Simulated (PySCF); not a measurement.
Substituent chemical shifts

Parent skeleton `[CH2:1]1[CH2:2][O:3][SiH2:4][CH2:5]1`; one hydrogen on atom 1 is replaced by X. Hydrogens on one atom are averaged.

PySCF 2.14.0 with density-fitted response routines calculation with PBE0-D3(BJ)/def2-SVP geometry and GIAO PBE0/pcSseg-1 shieldings; no relativistic terms, rapidly exchanging positions averaged, one computed conformer, isolated molecule.

Chemical shifts δ = σref − σ; TMS for $^{13}$C and $^{29}$Si and $^{1}$H; $^{17}$O against H2O, all at this level.

Parent (X = H): C1 29.2, C2 70.2, O3 35.2, Si4 5.8, C5 9.3, H(C1) 1.75, H(C2) 3.86, H(Si4) 4.94, H(C5) 0.91 ppm. Effects are Δδ = δ(X) − δ(H), positive for deshielding.

**Question.** Give Δδ (ppm) for X = BF2, OC2H5, SH, OCOCH3.

**Answer.** 
```csv
X,SMILES,C1,C2,O3,Si4,C5,H(C1),H(C2),H(Si4),H(C5)
BF2,FB(F)[C@H]1CO[SiH2]C1,-3.4,+0.6,+4.2,-0.1,+2.8,-0.42,+0.05,+0.02,+0.01
OC2H5,CCO[C@@H]1CO[SiH2]C1,+51.5,+2.8,-12.5,+3.7,+6.3,+1.92,-0.08,+0.16,+0.23
SH,S[C@@H]1CO[SiH2]C1,+15.6,+7.3,-14.7,-0.1,+13.9,+1.27,+0.05,+0.06,+0.44
OCOCH3,CC(=O)O[C@@H]1CO[SiH2]C1,+46.1,+3.8,-15.8,+1.4,+7.0,+3.29,+0.09,+0.11,+0.16
```

**Question.** Which position responds most, and to which substituents?

**Answer.** C1: from -3.4 ppm with BF2 to +51.5 ppm with OC2H5.

Experimental scales use liquid or dissolved standards, which lie at an offset from isolated H2O (liquid H2O: subtract about 36 ppm).

Timing: 5 timed runs behind this (PBE0/pcSseg-1 NMR shielding; inputs of 13 to 20 atoms) took 12 to 72 s of wall time each (median 40 s), on one thread of various Arm Neoverse processors (where recorded). Some hosts were shared with other jobs, which can slow a run.
